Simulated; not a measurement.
Input:

Input:
```yaml
crystal:
  periodic: [false, false, false]
  atoms:
    - {symbol: Li, position_ang: [-0.00000000, -0.00000000, -1.86756739]}
    - {symbol: C, position_ang: [0.00000000, 0.00000000, 1.06166983]}
    - {symbol: N, position_ang: [-0.00000000, -0.00000000, -0.10961669]}
basis:
  gaussian:
    orbitals: def2-TZVP
hamiltonian:
  xc: {name: r2SCAN}
relax: {f_tol: 0.003, max_steps: 100}
```

Predict the final energy.

-100.35425 Eh (r2SCAN/def2-TZVP). The basis has 76 functions.
